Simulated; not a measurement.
Reactions of C2H6OSSi (`COC([SiH3])=S`).

Calculated with an electronic-structure code (gas phase, PBE0-D4/def2-TZVP geometries, no zero-point term in ΔE). CCSD(T)/CBS is the MP2 limit (def2-TZVPP, def2-QZVPP) plus CCSD(T) − MP2 in def2-TZVPP, frozen cores. This one scheme is used for every species, atoms too. No spin–orbit coupling; open shells (•) take unrestricted orbitals. Spin–orbit coupling would lower the free atoms: a little for C, O, S, Si. def2 core potentials past Kr. For Mg, Te outer-core shells are correlated without core-valence functions, so the limit isn't a true one: a few kJ/mol of doubt a bond, and 10 to 20 or more in all where bonds break to atoms. Each species was taken in one conformer, which may not be the lowest.

| reaction | MP2/CBS(def2) (kcal/mol) | HF/CBS(def2) (kcal/mol) | CCSD(T)/CBS(def2) (kcal/mol) |
| --- | --- | --- | --- |
| `COC([SiH3])=S` + H₂ → `[SiH3]C=S` + CH₃OH | -7.1 | -16.2 | -9.0 |
| `COC([SiH3])=S` → `S[SiH]1CCO1` | -62.7 | -61.0 | -60.1 |
| `COC([SiH3])=S` → 2 C• + 6 H• + O• + S• + Si• | 944.9 | 656.6 | 930.1 |
| `COC([SiH3])=S` + H₂Te → `COC(=S)[TeH]` + SiH₄ | -0.9 | 6.1 | 1.7 |
| `COC([SiH3])=S` → `C[Si]1(S)CO1` | -53.3 | -47.3 | -50.2 |
| `COC([SiH3])=S` + `BOCO` → `BOCO[SiH3]` + `COC=S` | -23.2 | -30.6 | -23.0 |
| `COC([SiH3])=S` + `[OH][Mg][F]` → `[F][Mg][O][SiH3]` + `COC=S` | -32.1 | -41.4 | -32.3 |
| `COC([SiH3])=S` + `BN[SiH2]Cl` → `BN([SiH3])[SiH2]Cl` + `COC=S` | -13.6 | -17.1 | -13.1 |
| `COC([SiH3])=S` + `CS[SiH2]O` → `CS[SiH2]O[SiH3]` + `COC=S` | -28.3 | -36.3 | -28.2 |
| `COC([SiH3])=S` + NH₃ → `NC([SiH3])=S` + CH₃OH | -9.7 | -13.4 | -9.2 |

Largest T1 diagnostic: 0.018, for `NC([SiH3])=S`.

Wall-clock times of runs on species here (2 to 13 atoms): PBE0-D4/def2-TZVPP single point (20 runs), 0.05 to 4.9 s each; MP2/def2-QZVPP single point (14 runs), 10 to 36 s each; PBE0-D4/def2-TZVP relaxation (20 runs), 0.15 s to 3.6 min each; PBE0-D4/def2-TZVP vibrational analysis (16 runs), 0.15 s to 3.2 min each. They ran on 2 to 4 threads of various AMD EPYC, Arm Neoverse and Intel Xeon processors (where recorded). Some hosts were shared, and the program was a development build.
